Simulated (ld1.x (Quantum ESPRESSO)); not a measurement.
# Pseudopotential generation for gadolinium: RRKJ, PBE, scalar-relativistic.

The input file (ld1.x (Quantum ESPRESSO) 7.5):

```
&input
   title='Gd', zed=64., rel=1, dft='PBE', iswitch=3,
   config='[Xe] 4f7 5d0 6s0 6p0',
   nld=4, rlderiv=3.20, eminld=-7.0, emaxld=5.0, deld=0.02
 /
 &inputp
   pseudotype=2, tm=.false., rho0=0.001, lloc=-1, rcloc=2.75,
   nlcc=.false.,
   file_pseudopw='Gd.UPF', file_wfcaegen='ae.wfc', file_wfcncgen='nc.wfc', file_beta='beta', file_chi='chi'
 /
4
5S  1  0   2.00   0.00  2.25  2.25  0.0
5P  2  1   6.00   0.00  1.85  1.85  0.0
5D  3  2   0.00   0.00  2.95  2.95  0.0
4F  4  3   7.00   0.00  0.85  0.85  0.0
 &test
   configts(1)='4f7 5s2 5p6 5d0 6s0 6p0'
 /
```

Command:

```bash
ld1.x < Gd.in > Gd.out
```

Output (shortened: banner, matrices, multipoles, cross overlaps and the repeated all-electron block are left out):

```
Program LD1 v.7.5
     --------------------------- All-electron run ----------------------------

     Gd
     scalar relativistic calculation

     atomic number is 64.00
     dft =PBE   lsd =0 sic =0 latt =0  beta=0.20 tr2=1.0E-14
     Exchange-correlation= PBE
                           (   1   4   3   4   0   0   0)
     mesh =1263 r(mesh) = 101.10069 a.u. xmin = -7.00 dx = 0.01250
     1 Ry =  13.60569312 eV, c = 137.03599908

     n l     nl                  e(Ry)          e(Ha)          e(eV)
     1 0     1S 1( 2.00)     -3684.4999     -1842.2499    -50130.1747
     2 0     2S 1( 2.00)      -609.9039      -304.9519     -8298.1653
     2 1     2P 1( 6.00)      -542.9153      -271.4576     -7386.7389
     3 0     3S 1( 2.00)      -136.6410       -68.3205     -1859.0959
     3 1     3P 1( 6.00)      -115.8922       -57.9461     -1576.7935
     4 0     4S 1( 2.00)       -28.9935       -14.4967      -394.4765
     4 1     4P 1( 6.00)       -22.1557       -11.0779      -301.4438
     3 2     3D 1(10.00)       -88.5188       -44.2594     -1204.3593
     5 0     5S 1( 2.00)        -5.4889        -2.7445       -74.6804
     5 1     5P 1( 6.00)        -3.8104        -1.9052       -51.8434
     4 2     4D 1(10.00)       -12.6997        -6.3498      -172.7877
     4 3     4F 1( 7.00)        -2.4766        -1.2383       -33.6957
     5 2     5D 1( 0.00)        -1.8145        -0.9072       -24.6869
     6 0     6S 1( 0.00)        -1.6559        -0.8280       -22.5303
     6 1     6P 1( 0.00)        -1.2601        -0.6301       -17.1449

     final scf error:  2.1E-15 reached in  22 iterations

     Etot =  -22539.411998 Ry,  -11269.705999 Ha, -306664.322822 eV

     Ekin =   24205.183252 Ry,   12102.591626 Ha,  329328.295313 eV
     Encl =  -54871.248254 Ry,  -27435.624127 Ha, -746561.365022 eV
     Eh   =    8622.422962 Ry,    4311.211481 Ha,  117314.040794 eV
     Exc  =    -495.769958 Ry,    -247.884979 Ha,   -6745.293907 eV

     normalization and overlap integrals

     s(1S/1S) =  1.000000  <r> =   0.0219  <r2> =    0.0007  r(max) =   0.0140
     s(2S/2S) =  1.000000  <r> =   0.0933  <r2> =    0.0103  r(max) =   0.0794
     s(2P/2P) =  1.000000  <r> =   0.0824  <r2> =    0.0083  r(max) =   0.0642
     s(3S/3S) =  1.000000  <r> =   0.2444  <r2> =    0.0682  r(max) =   0.2239
     s(3P/3P) =  1.000000  <r> =   0.2430  <r2> =    0.0684  r(max) =   0.2212
     s(4S/4S) =  1.000000  <r> =   0.5528  <r2> =    0.3449  r(max) =   0.5174
     s(4P/4P) =  1.000000  <r> =   0.5852  <r2> =    0.3894  r(max) =   0.5372
     s(3D/3D) =  1.000000  <r> =   0.2211  <r2> =    0.0575  r(max) =   0.1811
     s(5S/5S) =  1.000000  <r> =   1.3232  <r2> =    1.9648  r(max) =   1.1956
     s(5P/5P) =  1.000000  <r> =   1.5282  <r2> =    2.6372  r(max) =   1.3547
     s(4D/4D) =  1.000000  <r> =   0.6360  <r2> =    0.4692  r(max) =   0.5577
     s(4F/4F) =  1.000000  <r> =   0.8513  <r2> =    0.9365  r(max) =   0.5647
     s(5D/5D) =  1.000000  <r> =   2.1602  <r2> =    5.3557  r(max) =   1.8060
     s(6S/6S) =  1.000000  <r> =   3.1019  <r2> =   10.6957  r(max) =   2.8680
     s(6P/6P) =  1.000000  <r> =   3.6489  <r2> =   14.8402  r(max) =   3.3741

     ------------------------ End of All-electron run ------------------------

     --------------------- Generating NC pseudopotential ---------------------

      Generating local potential from pseudized AE potential:
      Matching radius rcloc =   2.7500

      Local pseudo, rcloc= 2.762 Estimated cut-off energy=     2.96 Ry

      Wfc   5S  rcut= 2.262  Estimated cut-off energy=       11.03 Ry
      Using 4 Bessel functions for this wfc, rho(0) = 0.001
      This function has    0 nodes for 0 < r <    2.262

      Wfc   5P  rcut= 1.852  Estimated cut-off energy=       52.50 Ry
      This function has    0 nodes for 0 < r <    1.852

      Wfc   5D  rcut= 2.978  Estimated cut-off energy=       26.75 Ry
      This function has    0 nodes for 0 < r <    2.978

      Wfc   4F  rcut= 0.853  Estimated cut-off energy=      404.46 Ry
      This function has    0 nodes for 0 < r <    0.853

     ------------------- End of pseudopotential generation -------------------

     Computing logarithmic derivative in   3.18957
     Computing logarithmic derivative in   3.18957
     Computing the partial wave expansion
     R is outside the sphere for l=    0 j= 0.00
     R is outside the sphere for l=    1 j= 0.00
     R is outside the sphere for l=    2 j= 0.00
     R is outside the sphere for l=    3 j= 0.00

     ---------------------- Testing the pseudopotential ----------------------

     Gd
     scalar relativistic calculation

     atomic number is 64.00   valence charge is 18.00
     dft =PBE   lsd =0 sic =0 latt =0  beta=0.20 tr2=1.0E-14
     mesh =1263 r(mesh) = 101.10069 xmin = -7.00 dx = 0.01250

     n l     nl             e AE (Ry)        e PS (Ry)    De AE-PS (Ry)
     4 3     4F   1( 7.00)       -2.47659       -2.47659        0.00000
     1 0     5S   1( 2.00)       -5.48891       -5.48891       -0.00000
     2 1     5P   1( 6.00)       -3.81042       -3.81042       -0.00000
     3 2     5D   1( 0.00)       -1.81445       -1.81445        0.00000
     2 0     6S   1( 0.00)       -1.65594       -1.81730        0.16135  !
     3 1     6P   1( 0.00)       -1.26012       -1.24573       -0.01440  !

     eps = 8.7E-15  iter = 17

     Etot =  -22539.411998 Ry,  -11269.705999 Ha, -306664.322822 eV
     Etotps =  -215.076982 Ry,    -107.538491 Ha,   -2926.271411 eV

     Ekin =     259.660622 Ry,     129.830311 Ha,    3532.862735 eV
     Encl =    -397.327950 Ry,    -198.663975 Ha,   -5405.922160 eV
     Ehrt =     170.414244 Ry,      85.207122 Ha,    2318.603913 eV
     Ecxc =     -21.623534 Ry,     -10.811767 Ha,    -294.203169 eV
     Epseu=    -226.200363 Ry,    -113.100182 Ha,   -3077.612730 eV

     ---------------------- End of pseudopotential test ----------------------
```

Generation and configuration tests took about 5.5 s on one core of a shared server CPU.

Transferability test of the new file with ld1.x, input:

```
&input
   title='Gd', zed=64., rel=1, dft='PBE', iswitch=2,
   config='[Xe] 4f7 5d0 6s0 6p0'
 /
 &test
   file_pseudo='Gd.UPF', nconf=8,
   configts(1)='4f7 5s2 5p6 5d0 6s0 6p0',
   configts(2)='4f7 5s2 5p6 5d1 6s2 6p0',
   configts(3)='4f7 5s2 5p6 5d1 6s1 6p0',
   configts(4)='4f7 5s2 5p6 5d1 6s0 6p0',
   configts(5)='4f7 5s2 5p6 5d1 6s1.5 6p0',
   configts(6)='4f7 5s1 5p6 5d1 6s2 6p0',
   configts(7)='4f7 5s2 5p6 5d0 6s2 6p1',
   configts(8)='4f8 5s2 5p6 5d0 6s1 6p0'
 /
```

```bash
ld1.x < Gd.test.in > Gd.test.out
```

Pseudopotential blocks of its output, shortened (energy terms left out; the distinct warnings before each block abridged to one line each):

```
     BEWARE! Errors in PS-KS equations
     Warning: n=1, l=0 expected 0 nodes, found 1
     Warning: n=2, l=0 expected 1 nodes, found 4
     Warning: n=2, l=1 expected 0 nodes, found 1
     ---------------------- Testing the pseudopotential ----------------------

     n l     nl             e AE (Ry)        e PS (Ry)    De AE-PS (Ry)
     4 3     4F   1( 7.00)       -2.47659       -0.50649       -1.97010  !
     1 0     5S   1( 2.00)       -5.48891       -5.48891        0.00000
     2 1     5P   1( 6.00)       -3.81042       -1.04306       -2.76736  !
     3 2     5D   1( 0.00)       -1.81445       -1.81445        0.00000
     2 0     6S   1( 0.00)       -1.65594       -1.65594        0.00000
     3 1     6P   1( 0.00)       -1.26012       -1.26012        0.00000

     eps = 7.7E-17  iter = 29

     Etot =  -22539.411998 Ry,  -11269.705999 Ha, -306664.322822 eV
     Etotps =   -20.781594 Ry,     -10.390797 Ha,    -282.747987 eV

     ---------------------- End of pseudopotential test ----------------------

          ---------------------- Testing the pseudopotential ----------------------

     n l     nl             e AE (Ry)        e PS (Ry)    De AE-PS (Ry)
     4 3     4F   1( 7.00)       -0.63921       -0.52044       -0.11877  !
     1 0     5S   1( 2.00)       -3.65584       -3.57496       -0.08088  !
     2 1     5P   1( 6.00)       -2.00387       -1.93290       -0.07098  !
     3 2     5D   1( 1.00)       -0.18615       -0.14799       -0.03816  !
     2 0     6S   1( 2.00)       -0.30324       -0.31500        0.01176  !
     3 1     6P   1( 0.00)       -0.09796       -0.08136       -0.01661  !

     eps = 7.1E-15  iter = 27

     Etot =  -22542.247590 Ry,  -11271.123795 Ha, -306702.903008 eV
     Etotps =  -217.994202 Ry,    -108.997101 Ha,   -2965.962211 eV
     dEtot_ae =      -2.835591 Ry
     dEtot_ps =    -197.212608 Ry,   Delta E=     194.377017 Ry

     ---------------------- End of pseudopotential test ----------------------

          BEWARE! Errors in PS-KS equations
     ---------------------- Testing the pseudopotential ----------------------

     n l     nl             e AE (Ry)        e PS (Ry)    De AE-PS (Ry)
     4 3     4F   1( 7.00)       -1.10470       -0.00004       -1.10466  !
     1 0     5S   1( 2.00)       -4.12176       -4.97482        0.85306  !
     2 1     5P   1( 6.00)       -2.46922       -1.00515       -1.46407  !
     3 2     5D   1( 1.00)       -0.61762       -0.00799       -0.60964  !
     2 0     6S   1( 1.00)       -0.68174       -0.00164       -0.68010  !
     3 1     6P   1( 0.00)       -0.42135       -0.42135        0.00000

     eps = 6.8E-16  iter = 34

     Etot =  -22541.759205 Ry,  -11270.879602 Ha, -306696.258189 eV
     Etotps =   -15.990475 Ry,      -7.995238 Ha,    -217.561500 eV
     dEtot_ae =      -2.347206 Ry
     dEtot_ps =       4.791118 Ry,   Delta E=      -7.138325 Ry

     ---------------------- End of pseudopotential test ----------------------

          BEWARE! Errors in PS-KS equations
     ---------------------- Testing the pseudopotential ----------------------

     n l     nl             e AE (Ry)        e PS (Ry)    De AE-PS (Ry)
     4 3     4F   1( 7.00)       -1.65115       -0.26260       -1.38854  !
     1 0     5S   1( 2.00)       -4.66838       -4.66838        0.00000
     2 1     5P   1( 6.00)       -3.01217       -0.80295       -2.20922  !
     3 2     5D   1( 1.00)       -1.11556       -0.27823       -0.83734  !
     2 0     6S   1( 0.00)       -1.10492       -1.10492        0.00000
     3 1     6P   1( 0.00)       -0.78877       -0.78877        0.00000

     eps = 1.4E-15  iter = 29

     Etot =  -22540.869868 Ry,  -11270.434934 Ha, -306684.158152 eV
     Etotps =   -16.270939 Ry,      -8.135470 Ha,    -221.377404 eV
     dEtot_ae =      -1.457870 Ry
     dEtot_ps =       4.510655 Ry,   Delta E=      -5.968525 Ry

     ---------------------- End of pseudopotential test ----------------------

          ---------------------- Testing the pseudopotential ----------------------

     n l     nl             e AE (Ry)        e PS (Ry)    De AE-PS (Ry)
     4 3     4F   1( 7.00)       -0.86067       -0.75387       -0.10679  !
     1 0     5S   1( 2.00)       -3.87750       -3.80387       -0.07363  !
     2 1     5P   1( 6.00)       -2.22555       -2.16080       -0.06476  !
     3 2     5D   1( 1.00)       -0.39263       -0.35591       -0.03671  !
     2 0     6S   1( 1.50)       -0.48658       -0.50659        0.02001  !
     3 1     6P   1( 0.00)       -0.25316       -0.23321       -0.01995  !

     eps = 5.2E-15  iter = 29

     Etot =  -22542.050750 Ry,  -11271.025375 Ha, -306700.224873 eV
     Etotps =  -217.789575 Ry,    -108.894788 Ha,   -2963.178127 eV
     dEtot_ae =      -2.638752 Ry
     dEtot_ps =    -197.007982 Ry,   Delta E=     194.369230 Ry

     ---------------------- End of pseudopotential test ----------------------

          BEWARE! Errors in PS-KS equations
     ---------------------- Testing the pseudopotential ----------------------

     n l     nl             e AE (Ry)        e PS (Ry)    De AE-PS (Ry)
     4 3     4F   1( 7.00)       -1.54570       -0.00000       -1.54570  !
     1 0     5S   1( 1.00)       -4.50717       -3.51374       -0.99343  !
     2 1     5P   1( 6.00)       -2.81004       -0.00378       -2.80625  !
     3 2     5D   1( 1.00)       -0.82729       -0.00000       -0.82729  !
     2 0     6S   1( 2.00)       -0.78715       -0.00000       -0.78715  !
     3 1     6P   1( 0.00)       -0.48648       -0.48648        0.00000

     eps = 4.6E-17  iter = 80

     Etot =  -22538.181497 Ry,  -11269.090748 Ha, -306647.580998 eV
     Etotps =    -3.536444 Ry,      -1.768222 Ha,     -48.115766 eV
     dEtot_ae =       1.230501 Ry
     dEtot_ps =      17.245150 Ry,   Delta E=     -16.014649 Ry

     ---------------------- End of pseudopotential test ----------------------

          ---------------------- Testing the pseudopotential ----------------------

     n l     nl             e AE (Ry)        e PS (Ry)    De AE-PS (Ry)
     4 3     4F   1( 7.00)       -0.87591       -0.71898       -0.15693  !
     1 0     5S   1( 2.00)       -3.89387       -3.79360       -0.10027  !
     2 1     5P   1( 6.00)       -2.22924       -2.14367       -0.08557  !
     3 2     5D   1( 0.00)       -0.34258       -0.29662       -0.04596  !
     2 0     6S   1( 2.00)       -0.40029       -0.42296        0.02266  !
     3 1     6P   1( 1.00)       -0.16118       -0.14390       -0.01728  !

     eps = 3.9E-15  iter = 30

     Etot =  -22542.114297 Ry,  -11271.057148 Ha, -306701.089468 eV
     Etotps =  -217.886227 Ry,    -108.943113 Ha,   -2964.493134 eV
     dEtot_ae =      -2.702299 Ry
     dEtot_ps =    -197.104633 Ry,   Delta E=     194.402334 Ry

     ---------------------- End of pseudopotential test ----------------------

          BEWARE! Errors in PS-KS equations
     ---------------------- Testing the pseudopotential ----------------------

     n l     nl             e AE (Ry)        e PS (Ry)    De AE-PS (Ry)
     4 3     4F   1( 8.00)       -0.67398       -0.00022       -0.67375  !
     1 0     5S   1( 2.00)       -3.85139       -2.71355       -1.13785  !
     2 1     5P   1( 6.00)       -2.25071       -0.01379       -2.23692  !
     3 2     5D   1( 0.00)       -0.51782       -0.51782        0.00000
     2 0     6S   1( 1.00)       -0.63451       -0.00030       -0.63421  !
     3 1     6P   1( 0.00)       -0.39465       -0.39465        0.00000

     eps = 8.9E-15  iter = 62

     Etot =  -22542.077488 Ry,  -11271.038744 Ha, -306700.588658 eV
     Etotps =    -5.511939 Ry,      -2.755969 Ha,     -74.993745 eV
     dEtot_ae =      -2.665490 Ry
     dEtot_ps =      15.269655 Ry,   Delta E=     -17.935145 Ry

     ---------------------- End of pseudopotential test ----------------------
```
